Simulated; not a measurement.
Coulomb parameter of the 6d shell of neutral lawrencium in the model configuration [Rn] 5f14 6d1 7s1 7p1, as a second difference U = [E(n + 0.25) + E(n - 0.25) - 2 E(n)] / (0.25)^2 with all orbitals relaxed. "Bare": the charge of the atom changes with n. "Screened": the 7s shell takes up the change at fixed total charge, which measures U(6d,6d) + U(7s,7s) - 2 U(6d,7s). All-electron calculation, scalar-relativistic Kohn-Sham, r2SCAN, spin-unpolarised, spherical densities, finite nucleus; meta-GGA in the generalised Kohn-Sham scheme; Fermi nuclear charge, rms radius 5.95 fm (estimated from 0.836 A^(1/3) + 0.57 fm). Program: a radial shooting solver on a logarithmic mesh with Libxc functionals.

| case | configuration | E - E(n) (eV) |
|---|---|---|
| start | [Rn] 5f14 6d1 7s1 7p1 | 0.000 |
| bare +0.25 | [Rn] 5f14 6d1.25 7s1 7p1 | -0.446 |
| bare -0.25 | [Rn] 5f14 6d0.75 7s1 7p1 | 0.798 |
| screened +0.25 | [Rn] 5f14 6d1.25 7s0.75 7p1 | 0.927 |
| screened -0.25 | [Rn] 5f14 6d0.75 7s1.25 7p1 | -0.936 |

U(bare) = 5.630 eV, U(screened by 7s) = -0.136 eV, against the Slater integral F0(6d,6d) = 8.260 eV with frozen orbitals. The step up makes a negative ion, whose loosely bound charge lowers the bare value.

Run times: 5 timed runs behind this needed 0.19 to 0.22 s of wall time each (median 0.2 s), on one thread of Intel Xeon Platinum 8375C. The hosts were shared, so the times are rough.
